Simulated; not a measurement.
Values are calculated unless marked as measured or tabulated.
Cm+, configuration [Rn] 5f7 7s2.

Level of theory: Dirac Kohn-Sham, PBE, spin-unpolarised, spherical densities, point nucleus; open shells are shared between the two j in proportion to 2j + 1; speed of light set to 171.295 atomic units (1.25 times the physical value, a model run) (a radial shooting solver on a logarithmic mesh with Libxc functionals).

Energy parts (Ry):
total: -60166.5765
kinetic: 68188.9270
electron-nucleus: -150056.8413
Hartree: 22691.1381
exchange-correlation: -989.8004

Orbitals (lengths in bohr, moments of r in powers of bohr; <r^-3> diverges for s and p1/2):
orbital  occ.  eigenvalue (Ry)      <r^2>      <r>       <r^4>  <r^-3>  small-component weight
1s1/2       2        -8848.377  0.0002689  0.01396   1.973e-07       -                8.48e-02
2s1/2       2        -1625.058   0.004001  0.05789  0.00002792       -                1.97e-02
2p1/2       2        -1571.333   0.002820  0.04758  0.00001641       -                1.98e-02
2p3/2       4        -1379.605   0.003556  0.05408  0.00002465   37620                1.78e-02
3s1/2       2        -416.4579    0.02507   0.1478   0.0009452       -                6.86e-03
3p1/2       2        -391.1795    0.02260   0.1392   0.0008047       -                6.83e-03
3p3/2       4        -346.8387    0.02635   0.1507    0.001081    9161                6.24e-03
3d3/2       4        -304.3150    0.01973   0.1299   0.0006788    1653                6.18e-03
3d5/2       6        -294.1598    0.02075   0.1335   0.0007437    1381                6.01e-03
4s1/2       2        -108.7565     0.1134   0.3171     0.01831       -                2.52e-03
4p1/2       2        -97.08876     0.1129   0.3151     0.01855       -                2.45e-03
4p3/2       4        -85.33304     0.1291   0.3374     0.02418    2453                2.22e-03
4d3/2       4        -65.59851     0.1269   0.3322     0.02465   415.4                2.09e-03
4d5/2       6        -63.13008     0.1321   0.3391     0.02666   340.8                2.03e-03
4f5/2       6        -36.60112     0.1221   0.3238     0.02606   87.71                1.82e-03
4f7/2       8        -35.90721     0.1245   0.3271     0.02707   83.77                1.79e-03
5s1/2       2        -24.87529     0.4714   0.6495      0.3103       -                8.39e-04
5p1/2       2        -20.21333     0.5085   0.6732      0.3675       -                7.78e-04
5p3/2       4        -17.29333     0.5825   0.7206      0.4828   607.9                6.96e-04
5d3/2       4         -9.92895     0.7163   0.7945      0.7699   86.98                5.68e-04
5d5/2       6         -9.41948     0.7478   0.8118      0.8403   70.63                5.47e-04
5f5/2       3         -1.33276      1.640    1.163       5.551   9.478                2.86e-04
5f7/2       4         -1.26113      1.703    1.184       6.053   8.893                2.77e-04
6s1/2       2         -4.12558      2.301    1.436       7.603       -                1.99e-04
6p1/2       2         -2.77761      2.884    1.602       12.37       -                1.58e-04
6p3/2       4         -2.30950      3.434    1.747       17.68   94.54                1.33e-04
6d3/2       0         -0.71772      7.971    2.617       110.5   6.539                5.73e-05
6d5/2       0         -0.68045      8.537    2.708       126.7   5.112                5.32e-05
7s1/2       2         -0.72484      15.21    3.691       338.2       -                2.92e-05
7p1/2       0         -0.47919      22.33    4.465       738.2       -                1.96e-05
7p3/2       0         -0.43031      25.87    4.810       984.3   10.17                1.73e-05

The highest occupied level is 7s1/2 at -9.862 eV. The density falls to 0.001 e/bohr^3 at r = 4.95 bohr.

Run on one thread of a shared host, so times are rough (Arm Neoverse N1): 0.32 s of CPU time, 0.32 s wall, 15 iterations on 2686 mesh points.
